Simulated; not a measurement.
# Nudged elastic band run: C₂H₉NOSi₂

Input file:

```yaml
crystal:
  periodic: [false, false, false]
  atoms:
    - { symbol: C, position_ang: [-2.096416, 0.884751, 1.343683] }
    - { symbol: C, position_ang: [-0.829502, 0.468726, 1.084034] }
    - { symbol: O, position_ang: [0.326704, 1.217375, 1.438959] }
    - { symbol: Si, position_ang: [-0.399635, -1.141298, 0.177661] }
    - { symbol: "N", position_ang: [0.369017, -0.905778, -1.379258] }
    - { symbol: Si, position_ang: [1.991007, -0.241174, -1.547658] }
    - { symbol: H, position_ang: [-2.967574, 0.282921, 1.052349] }
    - { symbol: H, position_ang: [-2.308747, 1.832987, 1.864831] }
    - { symbol: H, position_ang: [-0.073094, 2.058541, 1.899575] }
    - { symbol: H, position_ang: [-1.654524, -1.857326, -0.010623] }
    - { symbol: H, position_ang: [0.528917, -1.894708, 1.01111] }
    - { symbol: H, position_ang: [-0.292584, -0.555212, -2.111823] }
    - { symbol: H, position_ang: [2.833632, -0.887121, -0.553095] }
    - { symbol: H, position_ang: [2.47913, -0.520985, -2.892459] }
    - { symbol: H, position_ang: [2.071869, 1.207702, -1.347887] }
basis:
  gaussian: { orbitals: STO-3G }
hamiltonian:
  xc: pbe
  dispersion: d4
neb:
  order_check: false
  images: 6
  f_tol: 0.05
  max_iterations: 60
  climbing: false
  final_atoms:
    - { symbol: C, position_ang: [-2.15283612, 0.92355713, 1.22965731] }
    - { symbol: C, position_ang: [-0.86301602, 0.55411332, 1.01784649] }
    - { symbol: O, position_ang: [0.2456985, 1.40882606, 1.27079859] }
    - { symbol: Si, position_ang: [-0.33530679, -1.12854791, 0.319025] }
    - { symbol: "N", position_ang: [0.42676265, -1.04417865, -1.25616213] }
    - { symbol: Si, position_ang: [2.01254049, -0.32254151, -1.51046762] }
    - { symbol: H, position_ang: [-2.98658081, 0.24039871, 1.01906263] }
    - { symbol: H, position_ang: [-2.42158717, 1.91554754, 1.6291122] }
    - { symbol: H, position_ang: [-0.20533411, 2.27559834, 1.6242304] }
    - { symbol: H, position_ang: [-1.54549691, -1.93448513, 0.22420076] }
    - { symbol: H, position_ang: [0.63104506, -1.71680653, 1.23814203] }
    - { symbol: H, position_ang: [-0.24875731, -0.82770258, -2.02659736] }
    - { symbol: H, position_ang: [2.52012192, -0.74242636, -2.81091654] }
    - { symbol: H, position_ang: [2.01734576, 1.14228759, -1.49362391] }
    - { symbol: H, position_ang: [2.88360085, -0.79423901, -0.44490884] }
  initial_path:
    images:
      - { positions_ang: [[-2.096416, 0.884751, 1.343683], [-0.829502, 0.468726, 1.084034], [0.326704, 1.217375, 1.438959], [-0.399635, -1.141298, 0.177661], [0.369017, -0.905778, -1.379258], [1.991007, -0.241174, -1.547658], [-2.967574, 0.282921, 1.052349], [-2.308747, 1.832987, 1.864831], [-0.073094, 2.058541, 1.899575], [-1.654524, -1.857326, -0.010623], [0.528917, -1.894708, 1.01111], [-0.292584, -0.555212, -2.111823], [2.833632, -0.887121, -0.553095], [2.47913, -0.520985, -2.892459], [2.071869, 1.207702, -1.347887]] }
      - { positions_ang: [[-2.06146429, 0.88832894, 1.22355346], [-0.80747885, 0.48477744, 1.05551935], [0.28894603, 1.25476126, 1.46017406], [-0.31629119, -1.13981675, 0.22710715], [0.33826436, -0.94663363, -1.35482308], [1.94097664, -0.28276313, -1.51496914], [-2.91333939, 0.29244886, 0.8902935], [-2.3062398, 1.86086023, 1.69215868], [-0.10313209, 2.10079488, 1.88552904], [-1.56616908, -1.91450374, 0.11102846], [0.63162358, -1.84844824, 1.06640058], [-0.31718346, -0.51779021, -2.00518249], [2.79410548, -1.01662347, -0.98086153], [2.24178972, -0.1519548, -2.72292839], [2.13379233, 0.88596337, -1.00360065]] }
      - { positions_ang: [[-2.02651258, 0.89190688, 1.10342393], [-0.78545571, 0.50082889, 1.0270047], [0.25118806, 1.29214752, 1.48138911], [-0.23294738, -1.1383355, 0.2765533], [0.30751172, -0.98748926, -1.33038816], [1.89094628, -0.32435227, -1.48228027], [-2.85910478, 0.30197671, 0.72823801], [-2.3037326, 1.88873345, 1.51948637], [-0.13317017, 2.14304875, 1.87148308], [-1.47781416, -1.97168148, 0.23267991], [0.73433016, -1.80218848, 1.12169115], [-0.34178292, -0.48036841, -1.89854199], [2.75457897, -1.14612594, -1.40862806], [2.00444944, 0.21707539, -2.55339778], [2.19571565, 0.56422474, -0.6593143]] }
      - { positions_ang: [[-1.99156087, 0.89548482, 0.98329439], [-0.76343256, 0.51688033, 0.99849005], [0.2134301, 1.32953378, 1.50260417], [-0.14960356, -1.13685425, 0.32599945], [0.27675908, -1.02834489, -1.30595324], [1.84091592, -0.3659414, -1.44959141], [-2.80487017, 0.31150457, 0.56618251], [-2.30122539, 1.91660668, 1.34681405], [-0.16320826, 2.18530263, 1.85743712], [-1.38945924, -2.02885922, 0.35433137], [0.83703673, -1.75592872, 1.17698173], [-0.36638237, -0.44294662, -1.79190148], [2.71505245, -1.27562841, -1.83639458], [1.76710916, 0.58610559, -2.38386718], [2.25763898, 0.24248611, -0.31502795]] }
      - { positions_ang: [[-1.99962089, 0.90102855, 0.96700501], [-0.76822027, 0.52907852, 0.98903469], [0.20185788, 1.35688394, 1.47858125], [-0.14041382, -1.13503281, 0.3461943], [0.28500846, -1.04811641, -1.28836812], [1.84399213, -0.37756533, -1.44427849], [-2.80758542, 0.30542996, 0.56142732], [-2.31734542, 1.92840104, 1.31313994], [-0.1820997, 2.21631082, 1.81810217], [-1.37388394, -2.03988196, 0.38787762], [0.85162646, -1.73051422, 1.20941488], [-0.36012142, -0.48187385, -1.77972639], [2.6702653, -1.25495775, -2.15894052], [1.70113999, 0.82371596, -2.18403359], [2.37360067, -0.04350547, -0.18603107]] }
      - { positions_ang: [[-2.05069263, 0.90853808, 1.05455578], [-0.79981885, 0.53742346, 0.99863862], [0.21647142, 1.37419798, 1.40932036], [-0.20537814, -1.13287118, 0.33713787], [0.33225986, -1.04680382, -1.27763279], [1.90017492, -0.35922406, -1.46634154], [-2.86725055, 0.28375287, 0.71397242], [-2.35209267, 1.92411654, 1.41846403], [-0.18984451, 2.23607332, 1.75347825], [-1.43108826, -2.00474968, 0.33331867], [0.77809933, -1.72594499, 1.21899059], [-0.32300005, -0.59715009, -1.86201671], [2.62021751, -1.08411395, -2.37626586], [1.80654191, 0.9299065, -1.95389703], [2.54360073, -0.29374998, -0.27232366]] }
      - { positions_ang: [[-2.10176438, 0.91604761, 1.14210655], [-0.83141743, 0.54576839, 1.00824255], [0.23108496, 1.39151202, 1.34005948], [-0.27034246, -1.13070954, 0.32808143], [0.37951125, -1.04549124, -1.26689746], [1.95635771, -0.34088278, -1.48840458], [-2.92691568, 0.26207579, 0.86651752], [-2.38683992, 1.91983204, 1.52378811], [-0.19758931, 2.25583583, 1.68885432], [-1.48829259, -1.96961741, 0.27875971], [0.70457219, -1.72137576, 1.22856631], [-0.28587868, -0.71242634, -1.94430704], [2.57016971, -0.91327015, -2.5935912], [1.91194384, 1.03609704, -1.72376047], [2.71360079, -0.54399449, -0.35861625]] }
      - { positions_ang: [[-2.15283612, 0.92355713, 1.22965731], [-0.86301602, 0.55411332, 1.01784649], [0.2456985, 1.40882606, 1.27079859], [-0.33530679, -1.12854791, 0.319025], [0.42676265, -1.04417865, -1.25616213], [2.01254049, -0.32254151, -1.51046762], [-2.98658081, 0.24039871, 1.01906263], [-2.42158717, 1.91554754, 1.6291122], [-0.20533411, 2.27559834, 1.6242304], [-1.54549691, -1.93448513, 0.22420076], [0.63104506, -1.71680653, 1.23814203], [-0.24875731, -0.82770258, -2.02659736], [2.52012192, -0.74242636, -2.81091654], [2.01734576, 1.14228759, -1.49362391], [2.88360085, -0.79423901, -0.44490884]] }
```

Launched with:

```bash
$ dft run input.yaml --threads 1 --pin off --max-ram 2048MiB --backend cpu --events-out ev --progress --plain --runs-dir out
```

Output, in part (warnings, iteration lines, the closing report on the highest movable image, with atoms numbered from 0):

```
NEB end point (image 0): max|allowed force component| = 1.312e-2 eV/Å (the criterion of neb.relax_end_points is 1.000e-2)
NEB end point (image 7): max|allowed force component| = 8.947e-3 eV/Å (the criterion of neb.relax_end_points is 1.000e-2)
NEB iter   1: max|band force component| = 9.695e0 eV/Å  barrier→ = 3.6498 eV  barrier← = 3.6498 eV  Δτ_max = 0.1976 Å  (194 SCF iters)
NEB iter   2: max|band force component| = 2.905e0 eV/Å  barrier→ = 0.4977 eV  barrier← = 0.4977 eV  Δτ_max = 0.2000 Å  (164 SCF iters)
NEB iter   3: max|band force component| = 9.587e-1 eV/Å  barrier→ = 0.1343 eV  barrier← = 0.1343 eV  Δτ_max = 0.1960 Å  (165 SCF iters)
NEB iter   4: max|band force component| = 4.850e-1 eV/Å  barrier→ = 0.0806 eV  barrier← = 0.0806 eV  Δτ_max = 0.0608 Å  (165 SCF iters)
NEB iter   5: max|band force component| = 2.340e-1 eV/Å  barrier→ = 0.0664 eV  barrier← = 0.0664 eV  Δτ_max = 0.0477 Å  (170 SCF iters)
NEB iter   6: max|band force component| = 1.274e-1 eV/Å  barrier→ = 0.0605 eV  barrier← = 0.0605 eV  Δτ_max = 0.1144 Å  (161 SCF iters)
NEB iter   7: max|band force component| = 1.624e-1 eV/Å  barrier→ = 0.0571 eV  barrier← = 0.0571 eV  Δτ_max = 0.0570 Å  (163 SCF iters)
NEB iter   8: max|band force component| = 1.203e-1 eV/Å  barrier→ = 0.0536 eV  barrier← = 0.0536 eV  Δτ_max = 0.0568 Å  (166 SCF iters)
NEB iter   9: max|band force component| = 1.083e-1 eV/Å  barrier→ = 0.0499 eV  barrier← = 0.0499 eV  Δτ_max = 0.0578 Å  (164 SCF iters)
NEB iter  10: max|band force component| = 4.417e-2 eV/Å  barrier→ = 0.0483 eV  barrier← = 0.0483 eV  Δτ_max = 0.0000 Å  (322 SCF iters)
Total energy: -21240.73076602 eV, -780.5824581668 hartree
Atom 0 at    -2.175189     0.935233     1.218295 Å, force     0.008989    -0.034901    -0.020821 eV/Å
Atom 1 at    -0.880078     0.535356     1.122066 Å, force     0.002970     0.011699     0.023162 eV/Å
Atom 2 at     0.210086     1.315280     1.599233 Å, force    -0.008622    -0.008561    -0.011773 eV/Å
Atom 3 at    -0.321181    -1.082420     0.300879 Å, force     0.021523    -0.006074     0.035504 eV/Å
Atom 4 at     0.400684    -0.852770    -1.263279 Å, force    -0.007673    -0.014554    -0.044452 eV/Å
Atom 5 at     2.038054    -0.341250    -1.608312 Å, force    -0.004706     0.042748     0.025735 eV/Å
Atom 6 at    -2.996247     0.310497     0.841966 Å, force    -0.001244     0.010530     0.001053 eV/Å
Atom 7 at    -2.461395     1.893777     1.681722 Å, force    -0.003823    -0.000751     0.011435 eV/Å
Atom 8 at    -0.260463     2.155876     1.990383 Å, force     0.001383    -0.010742    -0.009183 eV/Å
Atom 9 at    -1.508292    -1.916679     0.167832 Å, force    -0.031818     0.013597     0.003284 eV/Å
Atom 10 at     0.669740    -1.709761     1.167208 Å, force     0.006344     0.016615     0.009642 eV/Å
Atom 11 at    -0.269376    -0.718700    -2.047229 Å, force    -0.036608     0.005325    -0.012501 eV/Å
Atom 12 at     2.960711    -1.475517    -1.647243 Å, force     0.005816     0.021669     0.001290 eV/Å
Atom 13 at     2.046700     0.317893    -2.907084 Å, force     0.026095    -0.024319    -0.009029 eV/Å
Atom 14 at     2.524446     0.582586    -0.587037 Å, force     0.021373    -0.022281    -0.003344 eV/Å
Dipole moment:    -0.087383     0.145365    -0.082557 e Å
```

The forces met the threshold. No image climbed, so the highest image needn't sit at the top of the path. Limits of this set-up: minimal basis.

Final band (atoms are numbered from 1 in the order of the input):

```csv
image,path coordinate (Å),energy (kJ/mol),dihedral Si4–N5–Si6–H15 (°)
0,0.00,0.0,-76
1,0.72,0.7,-63
2,1.44,2.8,-48
3,2.16,4.7,-33
4,2.88,4.4,-12
5,3.60,2.8,9
6,4.32,0.9,29
7,5.03,0.0,44
```

Run time: 6.5 min on 1 thread of Arm Neoverse N1 (shared host), peak memory 0.12 GiB.
